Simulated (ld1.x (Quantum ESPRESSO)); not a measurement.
## Pseudopotential generation for Np (Z = 93): TM, PBEsol, scalar-relativistic.

neptunium (Np), norm-conserving Troullier–Martins (Kleinman–Bylander form), made with ld1.x (Quantum ESPRESSO) 7.5 (PBEsol, scalar-relativistic). Core [Xe] 4f14, reference 5d10 5f4 6s2 6p6 6d1 7s2 7p0. Waves: 6p (bound): rc 2.00 bohr; 5d (bound): rc 1.40 bohr; 5f (bound): rc 0.40 bohr; 6s (bound): rc 0.75 bohr. Local part: the s channel. Core correction: Bessel-smoothed model core inside 0.35 bohr.

Occupied shells without a wave of their own: 6d, 7s. They enter only through the test configuration that unscreens the potential, and ld1.x also counts them in the model core charge.

All-electron outer shells of the reference configuration (PBEsol, scalar-relativistic, ld1.x):

| shell | level (eV) | outermost node (bohr) | outermost maximum (bohr) |
| --- | --- | --- | --- |
| 5s | -325.97 | 0.37 | 0.62 |
| 5p | -217.27 | 0.40 | 0.69 |
| 5d | -104.61 | 0.42 | 0.78 |
| 6s | -50.01 | 0.76 | 1.32 |
| 6p | -24.01 | 0.87 | 1.58 |
| 7s | -4.34 | 1.71 | 3.42 |
| 5f | -4.29 | 0.43 | 1.02 |
| 6d | -2.29 | 1.05 | 2.35 |
| 7p | -1.11 | 2.17 | 4.85 |

Question: Does the generator finish with these settings?

Answer: No. ld1.x (Quantum ESPRESSO) 7.5 stopped with "invmat: error in DGETRF": the matrix B = ⟨φ|χ⟩ of the projectors is singular. The 5f radius of 0.40 bohr lies inside the outermost node of the all-electron wave at 0.43 bohr; The 6s radius of 0.75 bohr lies inside the outermost node of the all-electron wave at 0.76 bohr.

The calculation behind this lasted 0.53 s of wall time on one thread (processor not recorded).
